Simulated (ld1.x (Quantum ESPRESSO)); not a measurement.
Pseudopotential generation for Mn: PAW, PBE, scalar-relativistic.

The input file (ld1.x (Quantum ESPRESSO) 7.5):

```
&input
   title='Mn', zed=25., rel=1, dft='PBE', iswitch=3,
   config='[Ar] 3d5 4s1 4p1',
   nld=3, rlderiv=3.40, eminld=-3.0, emaxld=5.0, deld=0.02
 /
 &inputp
   pseudotype=3, lpaw=.true., tm=.true., lloc=-2, rcloc=3.15,
   nlcc=.true., new_core_ps=.true., rcore=1.65,
   which_augfun='PSQ', rmatch_augfun_nc=.true.,
   file_pseudopw='Mn.UPF', file_wfcaegen='ae.wfc', file_wfcncgen='nc.wfc', file_beta='beta', file_chi='chi', file_wfcusgen='us.wfc'
 /
6
4S  1  0   1.00   0.00  1.50  1.80  0.0
4S  1  0   0.00   0.85  1.50  1.80  0.0
4P  2  1   1.00   0.00  2.55  3.15  0.0
4P  2  1   0.00   4.80  2.55  3.15  0.0
3D  3  2   5.00   0.00  1.55  1.90  0.0
3D  3  2   0.00  -0.20  1.55  1.90  0.0
 &test
   configts(1)='3d5 4s1 4p1'
 /
```

Command:

```bash
ld1.x < Mn.in > Mn.out
```

The program printed (shortened: banner, matrices, multipoles, cross overlaps and the repeated all-electron block are left out):

```
[... start of the log left out ...]
      Wfc-us  3D rcutus= 1.880  Estimated cut-off energy=    33.11 Ry
      Wfc-us  3D rcutus= 1.880  Estimated cut-off energy=    40.07 Ry

     Required augmentation: PSQ   radius:    3.150000

     Q pseudized with Bessel functions
     Expected ecutrho=     173.5603 due to l1=  2   l2=  2

     Estimated PAW energy = -123.412487 Ryd

     ------------------- End of pseudopotential generation -------------------

     Computing logarithmic derivative in   3.40380

       Warning: n=1, l=0 expected 0 nodes, found 1
       Setting wfc to zero for this iteration
       (This warning will only be printed once per wavefunction)

       Zero norm: self consistency problem; state:  2 (l=  0, j=0.0)

       Warning: n=3, l=2 expected 0 nodes, found 1
       Setting wfc to zero for this iteration
       (This warning will only be printed once per wavefunction)

       Zero norm: self consistency problem; state:  2 (l=  0, j=0.0)
       Zero norm: self consistency problem; state:  1 (l=  2, j=0.0)
       Zero norm: self consistency problem; state:  2 (l=  0, j=0.0)

 %%%%%%%%%%%%%%%%%%%%%%%%%%%%%%%%%%%%%%%%%%%%%%%%%%%%%%%%%%%%%%%%%%%%%%%%%%%%%%
     Error in routine new_paw_hamiltonian (1):
     negative rho
 %%%%%%%%%%%%%%%%%%%%%%%%%%%%%%%%%%%%%%%%%%%%%%%%%%%%%%%%%%%%%%%%%%%%%%%%%%%%%%

     stopping ...
```

The run stopped because the pseudo-density turned negative during the self-consistent test, most likely because a state had been found with a wrong node count and its wave set to zero before.

The run took about 0.43 s on one core of a shared server CPU.
